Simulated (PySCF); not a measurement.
Species: Cu(C2H4)Cl, C₂H₄ClCu (singlet state).
SMILES: `[Cl][Cu]1<-[CH2]=[CH2]->1`

Level of theory: TDDFT PBE0/def2-SVPD, vertical, gas phase, core orbitals frozen in the response (PySCF 2.14.0, density-fitted response routines). Isolated species at its PBE0-D3(BJ)/def2-SVP geometry, gas phase.

Computed states:

| state | E (eV) | f |
| --- | --- | --- |
| S1 | 3.83 | 0.0000 |
| S2 | 4.03 | 0.014 |
| S3 | 4.52 | 0.131 |
| S4 | 4.77 | 0.0013 |
| S5 | 4.77 | 0.0001 |
| S6 | 5.48 | 0.0000 |
| S7 | 5.95 | 0.022 |
| S8 | 6.02 | 0.0072 |
| S9 | 6.10 | 0.031 |
| S10 | 6.16 | 0.013 |
| S11 | 6.64 | 0.0010 |
| S12 | 6.66 | 0.0000 |
| S13 | 6.92 | 0.132 |
| S14 | 7.09 | 0.057 |
| S15 | 7.16 | 0.0000 |

Each state is given a Gaussian of 0.5 eV full width at half maximum, with ε(max) = 2.175×10⁸ f / Δν̃ (Δν̃ the width in cm⁻¹). The width is an assumption, not a result. The curve ends short of the highest state used, and states not computed would add to its high-energy end.

Question: Give the broadened spectrum and its maxima.

Answer: 
| E (eV) | ε (L mol⁻¹ cm⁻¹) |
| --- | --- |
| 3.08 | 0 |
| 3.23 | 1 |
| 3.38 | 6 |
| 3.53 | 44 |
| 3.68 | 187 |
| 3.84 | 525 |
| 3.99 | 1027 |
| 4.14 | 2065 |
| 4.29 | 4285 |
| 4.44 | 6729 |
| 4.59 | 6784 |
| 4.74 | 4221 |
| 4.90 | 1491 |
| 5.05 | 345 |
| 5.20 | 54 |
| 5.35 | 34 |
| 5.50 | 185 |
| 5.65 | 741 |
| 5.80 | 1923 |
| 5.95 | 3254 |
| 6.11 | 3571 |
| 6.26 | 2549 |
| 6.41 | 1537 |
| 6.56 | 2138 |

Maxima: 274 nm (4.52 eV), ε about 7200, made up of S3 (99%); 205 nm (6.06 eV), ε about 3700, made up of S7 (28%), S8 (10%), S9 (45%) and S10 (17%) (ε in L mol⁻¹ cm⁻¹; maxima over ε = 5, shares over 10%). At its high-energy end, 6.56 eV, the curve is still rising (ε about 2100, from S13).

Question: What would ε be at 4.52 eV, the highest of these maxima, with half the width (0.25 eV)?

Answer: About 14200 L mol⁻¹ cm⁻¹ against 7170, a factor of about 1.98; a lone state at its own centre would give exactly 2.

Question: On this curve, what absorbance would a 10⁻⁵ mol/L sample give at 254 nm over a 1 cm path?

Answer: 254 nm is 4.881 eV, where ε is about 1700 L mol⁻¹ cm⁻¹, so A = ε c l ≈ 0.017 (Beer–Lambert, with the gas-phase spectrum and the assumed width).

Question: Coming from long wavelengths, where does ε first pass 100 L mol⁻¹ cm⁻¹?

Answer: At about 344 nm (3.61 eV), 0.22 eV below S1.

Timing: the TDDFT PBE0/def2-SVPD run behind this (8 atoms in its input) needed 13 s of wall time on one thread (processor not recorded).
